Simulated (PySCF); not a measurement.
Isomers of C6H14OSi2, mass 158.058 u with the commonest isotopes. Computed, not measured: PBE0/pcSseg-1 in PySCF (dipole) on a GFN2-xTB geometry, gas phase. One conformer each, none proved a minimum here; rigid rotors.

Question: Order these by dipole moment, largest first.
A. `[CH3:1][SiH:2]([CH3:3])/[CH:4]=[CH:5]\[C:6](=[O:7])[CH2:8][SiH3:9]` with C1–Si2–C4–C5 173°, C4–C5–C6–O7 1°, C5–C6–C8–Si9 87°
B. `[CH3:1][C:2]1=[CH:3][Si@:4]([CH3:5])([O:6][SiH3:7])[CH2:8][CH2:9]1` with C2–C3–Si4–C5 -113°, C3–Si4–C8–C9 -14°, Si4–C8–C9–C2 17°, C1–C2–C9–C8 169°
C. `[O:1]=[CH:2][C@@H:3]1[CH2:4][CH2:5][CH2:6][C@H:7]1[SiH2:8][SiH3:9]` with O1–C2–C3–C4 -171°, C6–C7–Si8–Si9 177°, C2–C3–C4–C5 -111°, C3–C4–C5–C6 -29°, C4–C5–C6–C7 42°, C5–C6–C7–Si8 -161°
D. `[CH2:1]=[C:2]([CH3:3])[C@@H:4]1[SiH2:5][C@H:6]1[O:7][SiH2:8][CH3:9]` with C1–C2–C4–Si5 48°, Si5–C6–O7–Si8 159°, C6–O7–Si8–C9 -55°
E. `[CH2:1]=[C:2]([CH3:3])[Si@:4]1([CH3:5])[CH2:6][Si@@H:7]([OH:8])[CH2:9]1` with C1–C2–Si4–C5 -3°, C6–Si7–O8–H -67°

Answer: C (3.44 D), A (2.94 D), E (1.22 D), D (1.08 D), B (0.67 D).

Question: Order these by rotational constant A, largest first.
A. `[CH3:1][SiH:2]([CH3:3])/[CH:4]=[CH:5]\[C:6](=[O:7])[CH2:8][SiH3:9]` with C1–Si2–C4–C5 173°, C4–C5–C6–O7 1°, C5–C6–C8–Si9 87°
B. `[CH2:1]=[C:2]([CH3:3])[C@@H:4]1[CH2:5][SiH2:6][C@H:7]1[O:8][SiH3:9]` with C1–C2–C4–C5 58°, Si6–C7–O8–Si9 179°, C2–C4–C5–Si6 -133°, C4–C5–Si6–C7 8°, C5–Si6–C7–O8 -125°, C2–C4–C7–Si6 133°
C. `[O:1]=[CH:2][C@@H:3]1[CH2:4][CH2:5][CH2:6][C@H:7]1[SiH2:8][SiH3:9]` with O1–C2–C3–C4 -171°, C6–C7–Si8–Si9 177°, C2–C3–C4–C5 -111°, C3–C4–C5–C6 -29°, C4–C5–C6–C7 42°, C5–C6–C7–Si8 -161°
D. `[CH3:1][C:2]1=[CH:3][Si@:4]([CH3:5])([O:6][SiH3:7])[CH2:8][CH2:9]1` with C2–C3–Si4–C5 -113°, C3–Si4–C8–C9 -14°, Si4–C8–C9–C2 17°, C1–C2–C9–C8 169°
E. `[CH2:1]=[C:2]([CH3:3])[C@@H:4]1[SiH2:5][C@H:6]1[O:7][SiH2:8][CH3:9]` with C1–C2–C4–Si5 48°, Si5–C6–O7–Si8 159°, C6–O7–Si8–C9 -55°

Answer: A (2571 MHz), D (1987 MHz), C (1906 MHz), E (1413 MHz), B (1177 MHz).

Question: Order these by radius of gyration √(Σ m r²/M), largest first.
A. `[O:1]=[CH:2][C@@H:3]1[CH2:4][CH2:5][CH2:6][C@H:7]1[SiH2:8][SiH3:9]` with O1–C2–C3–C4 -171°, C6–C7–Si8–Si9 177°, C2–C3–C4–C5 -111°, C3–C4–C5–C6 -29°, C4–C5–C6–C7 42°, C5–C6–C7–Si8 -161°
B. `[CH3:1][C:2]1=[CH:3][Si@:4]([CH3:5])([O:6][SiH3:7])[CH2:8][CH2:9]1` with C2–C3–Si4–C5 -113°, C3–Si4–C8–C9 -14°, Si4–C8–C9–C2 17°, C1–C2–C9–C8 169°
C. `[CH3:1][SiH:2]([CH3:3])/[CH:4]=[CH:5]\[C:6](=[O:7])[CH2:8][SiH3:9]` with C1–Si2–C4–C5 173°, C4–C5–C6–O7 1°, C5–C6–C8–Si9 87°
D. `[CH2:1]=[C:2]([CH3:3])[C@@H:4]1[SiH2:5][C@H:6]1[O:7][SiH2:8][CH3:9]` with C1–C2–C4–Si5 48°, Si5–C6–O7–Si8 159°, C6–O7–Si8–C9 -55°

Answer: C (2.615 Å), B (2.462 Å), D (2.405 Å), A (2.333 Å).

```
                           SMILES  point group  Ia (u·Å²)  Ib (u·Å²)  Ic (u·Å²)      κ  μa (D)  μb (D)  μc (D)
       C[SiH](C)/C=C\C(=O)C[SiH3]           C1     196.57     954.37    1010.16  -0.97    2.09    0.92    1.86
  O=C[C@@H]1CCC[C@H]1[SiH2][SiH3]           C1     265.17     624.94     830.04  -0.69    3.43    0.29    0.06
C=C(C)[C@@H]1[SiH2][C@H]1O[SiH2]C           C1     357.73     621.53     849.30  -0.47    0.65    0.73    0.47
        CC1=C[Si@](C)(O[SiH3])CC1           C1     254.40     800.22     861.55  -0.94    0.60    0.28    0.03
     C=C(C)[Si@]1(C)C[Si@@H](O)C1           C1     252.41     675.94     802.75  -0.83    0.12    0.17    1.20
C=C(C)[C@@H]1C[SiH2][C@H]1O[SiH3]           C1     429.22     490.66     801.93   0.46    0.82    0.52    0.10
```

Timing: 6 timed runs behind this (PBE0/pcSseg-1 NMR shielding; inputs of 23 atoms) took 61 s to 3.4 min of wall time each (median 2.8 min), on one thread of Intel Xeon at 2.5 GHz (where recorded). Some hosts were shared with other jobs.
